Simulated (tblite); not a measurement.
C₇H₁₅P.
Structure used (GFN2-xTB), in Å, numbered top down from 1:
```
atom  x, y, z in Å
C1     0.7328    2.1387    0.1963
P2     0.8580    0.4594   -0.0336
C3     1.7256    0.1409   -1.6072
C4     1.9638   -0.2179    1.2502
C5    -0.4604   -0.9014   -0.1141
C6    -1.6287   -0.4493   -0.9999
C7    -2.4403   -0.1373    0.2646
C8    -1.3756   -0.8422    1.1154
H9     0.2985    2.3730    1.1667
H10    0.1727    2.6109   -0.6095
H11    1.0744    0.4007   -2.4400
H12    2.0124   -0.9064   -1.6877
H13    2.6062    0.7804   -1.6337
H14    2.9142    0.3069    1.1692
H15    1.5399   -0.0184    2.2326
H16    2.1070   -1.2899    1.1260
H17   -0.0264   -1.8755   -0.3456
H18   -1.4133    0.4126   -1.6364
H19   -2.0547   -1.2439   -1.6104
H20   -3.4407   -0.5639    0.3055
H21   -2.5005    0.9301    0.4697
H22   -1.6831   -1.8215    1.4789
H23   -0.9867   -0.2590    1.9530
```

Computed values, GFN2-xTB/tblite, gas phase, harmonic and unscaled. Errors from tens to a few hundred cm⁻¹ against measured bands are possible. One conformer, not necessarily the lowest.

Harmonic wavenumbers (cm⁻¹): 52.2, 64.9, 109.6, 135.2, 144.8, 161.5, 226.1, 244.1, 270.3, 315.0, 336.2, 355.8, 563.5, 705.7, 726.8, 744.0, 754.4, 770.1, 803.7, 824.0, 829.6, 855.0, 873.0, 936.9, 970.5, 993.2, 1008.1, 1037.5, 1040.3, 1069.3, 1094.8, 1171.3, 1178.9, 1210.7, 1212.9, 1245.3, 1263.3, 1264.8, 1303.8, 1306.3, 1398.1, 1415.1, 1424.1, 1431.8, 1440.1, 1463.3, 1465.1, 1485.9, 2933.1, 2944.9, 2952.9, 2954.9, 2968.5, 2992.8, 2993.7, 2996.6, 2998.8, 3004.9, 3006.6, 3009.8, 3010.3, 3011.2, 3012.5.

A = 2552, B = 1254, C = 1183 MHz; mass 130.091 u (most abundant isotopes); point group C1, symmetry number 1.

Question: Zero-point energy?

Answer: Half the sum of the wavenumbers: 43244 cm⁻¹ = 123.64 kcal/mol.

Question: Entropy at 500 K, 1 bar (ideal gas, RRHO, classical rotation)?

Answer: Translation 43.10, rotation 30.37, vibration 56.98: S = 130.4 cal/(mol K).

Question: And Cp and H(500 K) − H(0)?

Answer: Cp = 65.58 cal/(mol K), of which vibrations give 57.63 (their classical limit is 63 R = 125.2); H(500 K) − H(0) = 18.67 kcal/mol without the zero-point energy, 14.69 from vibrations.

Question: What must be added to the electronic energy to get the Gibbs energy at 500 K and 1 bar?

Answer: ZPE + [H(500 K) − H(0)] − T·S = 123.64 + 18.67 − 65.22 = 77.09 kcal/mol.

Question: Which modes carry the vibrational entropy at 500 K?

Answer: 52.2 cm⁻¹: 5.76; 64.9 cm⁻¹: 5.32; 109.6 cm⁻¹: 4.29; 135.2 cm⁻¹: 3.88; 144.8 cm⁻¹: 3.74; 161.5 cm⁻¹: 3.53 cal/(mol K); the other 57 give 30.46 together.

Question: Blend soft modes into free rotors: weight 1/[1 + (100 cm⁻¹/ν̃)⁴] for the oscillator and the rest for a rotor with moment μB/(μ + B), μ = h/(8π²ν), B = 10⁻⁴⁴ kg m². What vibrational entropy results?

Answer: 53.22 cal/(mol K) in place of 56.98, which changes −T·S at 500 K by +1.88 kcal/mol.

Question: How do the functions run with temperature in this model?

Answer: 
```tsv
T (K)	S (cal/(mol K))	Cp (cal/(mol K))	H − H(0) (kcal/mol)	G − H(0) (kcal/mol)	ln q(vib)
150	79.9	26.2	2.58	-9.41	3.41
250	95.7	36.9	5.71	-18.21	6.46
298.15	102.7	42.8	7.63	-22.99	7.89
400	117.0	55.1	12.62	-34.18	10.92
600	143.2	74.3	25.67	-60.24	16.83
900	177.1	92.9	50.97	-108.45	25.31
```

q(vib) and H(0) count from the zero-point level.

Hindered rotation and anharmonicity are outside this model. Other conformers, if any are populated, would add a mixing term that is left out.

Cost: the GFN2-xTB harmonic vibrations run behind this (23 atoms in its input) needed 0.79 s (wall time) on one thread of Intel Xeon 6975P-C. The host was shared with other jobs, which can slow a run.
